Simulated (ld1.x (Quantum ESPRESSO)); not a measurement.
# Pseudopotential generation for thulium: ultrasoft, BP86, scalar-relativistic.

ld1.x (Quantum ESPRESSO) 7.5 was run on this input:

```
&input
   title='Tm', zed=69., rel=1, dft='BP', iswitch=3,
   config='[Xe] 4f12.5 5d0.5 6s2 6p0',
   nld=4, rlderiv=2.95, eminld=-6.0, emaxld=5.0, deld=0.02
 /
 &inputp
   pseudotype=3, tm=.true., lloc=-2, rcloc=1.65,
   nlcc=.true., new_core_ps=.true., rcore=0.85,
   which_augfun='PSQ', rmatch_augfun_nc=.true.,
   file_pseudopw='Tm.UPF', file_wfcaegen='ae.wfc', file_wfcncgen='nc.wfc', file_beta='beta', file_chi='chi', file_wfcusgen='us.wfc'
 /
8
5S  1  0   2.00   0.00  1.65  2.05  0.0
6S  2  0   2.00   0.00  1.65  2.05  0.0
5P  2  1   6.00   0.00  2.00  2.15  0.0
6P  3  1   0.00   0.00  2.00  2.15  0.0
5D  3  2   0.50   0.00  2.00  2.70  0.0
5D  3  2   0.00   0.40  2.00  2.70  0.0
4F  4  3  12.50   0.00  0.95  1.25  0.0
4F  4  3   0.00   0.05  0.95  1.25  0.0
 &test
   configts(1)='4f12.5 5s2 5p6 5d0.5 6s2 6p0'
 /
```

Command:

```bash
ld1.x < Tm.in > Tm.out
```

Output (shortened: banner, matrices, multipoles, cross overlaps and the repeated all-electron block are left out):

```
Program LD1 v.7.5
     --------------------------- All-electron run ----------------------------

     Tm
     scalar relativistic calculation

     atomic number is 69.00
     dft =BP   lsd =0 sic =0 latt =0  beta=0.20 tr2=1.0E-14
     Exchange-correlation= BP
                           (   1   1   1   1   0   0   0)
     mesh =1269 r(mesh) = 101.07810 a.u. xmin = -7.00 dx = 0.01250
     1 Ry =  13.60569312 eV, c = 137.03599908

     n l     nl                  e(Ry)          e(Ha)          e(eV)
     1 0     1S 1( 2.00)     -4358.7129     -2179.3564    -59303.3098
     2 0     2S 1( 2.00)      -735.5833      -367.7917    -10008.1212
     2 1     2P 1( 6.00)      -649.4580      -324.7290     -8836.3266
     3 0     3S 1( 2.00)      -165.5534       -82.7767     -2252.4687
     3 1     3P 1( 6.00)      -139.4772       -69.7386     -1897.6836
     4 0     4S 1( 2.00)       -32.8345       -16.4173      -446.7367
     4 1     4P 1( 6.00)       -24.2634       -12.1317      -330.1202
     3 2     3D 1(10.00)      -107.2932       -53.6466     -1459.7986
     5 0     5S 1( 2.00)        -4.0931        -2.0465       -55.6891
     5 1     5P 1( 6.00)        -2.1182        -1.0591       -28.8195
     4 2     4D 1(10.00)       -12.8848        -6.4424      -175.3068
     4 3     4F 1(12.50)        -0.4688        -0.2344        -6.3779
     5 2     5D 1( 0.50)        -0.1131        -0.0566        -1.5389
     6 0     6S 1( 2.00)        -0.3220        -0.1610        -4.3816
     6 1     6P 1( 0.00)        -0.0988        -0.0494        -1.3445

     final scf error:  2.4E-15 reached in  35 iterations

     Etot =  -27138.412661 Ry,  -13569.206330 Ha, -369236.914510 eV

     Ekin =   29501.909021 Ry,   14750.954511 Ha,  401393.920683 eV
     Encl =  -66686.866742 Ry,  -33343.433371 Ha, -907321.044221 eV
     Eh   =   10620.051030 Ry,    5310.025515 Ha,  144493.155266 eV
     Exc  =    -573.505970 Ry,    -286.752985 Ha,   -7802.946239 eV

     normalization and overlap integrals

     s(1S/1S) =  1.000000  <r> =   0.0200  <r2> =    0.0005  r(max) =   0.0126
     s(2S/2S) =  1.000000  <r> =   0.0849  <r2> =    0.0085  r(max) =   0.0718
     s(2P/2P) =  1.000000  <r> =   0.0754  <r2> =    0.0069  r(max) =   0.0588
     s(3S/3S) =  1.000000  <r> =   0.2209  <r2> =    0.0558  r(max) =   0.2026
     s(3P/3P) =  1.000000  <r> =   0.2203  <r2> =    0.0562  r(max) =   0.2001
     s(4S/4S) =  1.000000  <r> =   0.4976  <r2> =    0.2795  r(max) =   0.4623
     s(4P/4P) =  1.000000  <r> =   0.5281  <r2> =    0.3174  r(max) =   0.4860
     s(3D/3D) =  1.000000  <r> =   0.1999  <r2> =    0.0469  r(max) =   0.1638
     s(5S/5S) =  1.000000  <r> =   1.2219  <r2> =    1.6828  r(max) =   1.0815
     s(5P/5P) =  1.000000  <r> =   1.4563  <r2> =    2.4205  r(max) =   1.2410
     s(4D/4D) =  1.000000  <r> =   0.5709  <r2> =    0.3784  r(max) =   0.4983
     s(4F/4F) =  1.000000  <r> =   0.7816  <r2> =    0.8317  r(max) =   0.4921
     s(5D/5D) =  1.000000  <r> =   3.1710  <r2> =   12.9372  r(max) =   1.9707
     s(6S/6S) =  1.000000  <r> =   3.8184  <r2> =   16.6191  r(max) =   3.2088
     s(6P/6P) =  1.000000  <r> =   5.4948  <r2> =   34.9781  r(max) =   4.4969

     ------------------------ End of All-electron run ------------------------

     --------------------- Generating US pseudopotential ---------------------

      Generating local potential from pseudized AE potential:
      Matching radius rcloc =   1.6500
      Enforcing V''(0)=0 (lloc=-2)

      Local pseudo, rcloc= 1.634 Estimated cut-off energy=    11.94 Ry

      Computing core charge for nlcc:

       r > 0.85 : true rho core
      Core charge pseudized with two Bessel functions
      Integrated core pseudo-charge :  21.54
      Wfc-us  5S rcutus= 2.046  Estimated cut-off energy=    13.28 Ry
      Wfc-us  6S rcutus= 2.046  Estimated cut-off energy=    26.89 Ry
      Wfc-us  5P rcutus= 2.151  Estimated cut-off energy=    18.18 Ry
      Wfc-us  6P rcutus= 2.151  Estimated cut-off energy=    32.73 Ry
      Wfc-us  5D rcutus= 2.694  Estimated cut-off energy=    15.56 Ry
      Wfc-us  5D rcutus= 2.694  Estimated cut-off energy=    17.92 Ry
      Wfc-us  4F rcutus= 1.241  Estimated cut-off energy=   103.34 Ry
      Wfc-us  4F rcutus= 1.241  Estimated cut-off energy=   111.26 Ry

     Q pseudized with Bessel functions
     Expected ecutrho=     620.7527 due to l1=  3   l2=  3

     ------------------- End of pseudopotential generation -------------------

     Computing logarithmic derivative in   2.95844
     Computing logarithmic derivative in   2.95844
     Computing the partial wave expansion
     R is outside the sphere for l=    0 j= 0.00
     R is outside the sphere for l=    0 j= 0.00
     R is outside the sphere for l=    1 j= 0.00
     R is outside the sphere for l=    1 j= 0.00
     R is outside the sphere for l=    2 j= 0.00
     R is outside the sphere for l=    2 j= 0.00
     R is outside the sphere for l=    3 j= 0.00
     R is outside the sphere for l=    3 j= 0.00

     ---------------------- Testing the pseudopotential ----------------------

     Tm
     scalar relativistic calculation

     atomic number is 69.00   valence charge is 23.00
     dft =BP   lsd =0 sic =0 latt =0  beta=0.20 tr2=1.0E-14
     mesh =1269 r(mesh) = 101.07810 xmin = -7.00 dx = 0.01250

     n l     nl             e AE (Ry)        e PS (Ry)    De AE-PS (Ry)
     4 3     4F   1(12.50)       -0.46877       -0.46871       -0.00005
     1 0     5S   1( 2.00)       -4.09307       -4.09303       -0.00004
     2 1     5P   1( 6.00)       -2.11820       -2.11816       -0.00003
     3 2     5D   1( 0.50)       -0.11311       -0.11310       -0.00001
     2 0     6S   1( 2.00)       -0.32204       -0.32204       -0.00001
     3 1     6P   1( 0.00)       -0.09882       -0.09881       -0.00000

     eps = 3.8E-15  iter =  8

     Etot =  -27138.412661 Ry,  -13569.206330 Ha, -369236.914510 eV
     Etotps =  -520.161254 Ry,    -260.080627 Ha,   -7077.154390 eV

     Ekin =     111.662575 Ry,      55.831288 Ha,    1519.246732 eV
     Encl =    -918.161984 Ry,    -459.080992 Ha,  -12492.230191 eV
     Ehrt =     420.676018 Ry,     210.338009 Ha,    5723.588812 eV
     Ecxc =    -139.336052 Ry,     -69.668026 Ha,   -1895.763568 eV
     (Ecc =     -78.701530 Ry,     -39.350765 Ha,   -1070.788863 eV)
     Epseu=       4.998189 Ry,       2.499094 Ha,      68.003825 eV

     ---------------------- End of pseudopotential test ----------------------
```

Generation and configuration tests took about 2.5 s on one core of a shared server CPU.
